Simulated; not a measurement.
Q: The mean radii <r> (bohr) of the occupied orbitals of an atom or ion are listed with their occupations. Calculated with a radial shooting solver on a logarithmic mesh with Libxc functionals: Dirac Kohn-Sham, PBE, spin-unpolarised, spherical densities, finite nucleus; Fermi nuclear charge, rms radius of each element as measured or else 0.836 A^(1/3) + 0.57 fm.

orbital      occ.      <r>
1s1/2           2  0.01240
2s1/2           2  0.05117
2p1/2           2  0.04100
2p3/2           4  0.05208
3s1/2           2   0.1336
3p1/2           2   0.1250
3p3/2           4   0.1448
3d3/2           4   0.1244
3d5/2           6   0.1301
4s1/2           2   0.2887
4p1/2           2   0.2858
4p3/2           4   0.3239
4d3/2           4   0.3182
4d5/2           6   0.3293
4f5/2           6   0.3132
4f7/2           8   0.3185
5s1/2           2   0.5902
5p1/2           2   0.6090
5p3/2           4   0.6896
5d3/2           4   0.7582
5d5/2           6   0.7861
6s1/2           2    1.306
6p1/2           2    1.457
6p3/2           4    1.723
5f5/2     4.28571    1.164
5f7/2     5.71429    1.208
7f5/2    0.428571    14.89
7f7/2    0.571429    14.90

Name the element and its charge. Open shells, if any, are shared by 2j + 1.

A: Z = 98, californium, charge +1: Cf+ in [Rn] 5f10 7f1. The 1s radius gives Z: for a bare nucleus <r> = (2 gamma + 1)/(2Z) with gamma = sqrt(1 - (Z/c)^2), 0.01223 bohr for Z = 98, and screening makes it slightly larger (0.01240 here). The occupations add up to 97, and the charge is Z minus that.

The run behind this took 0.26 s (wall time) on one thread (processor not recorded).
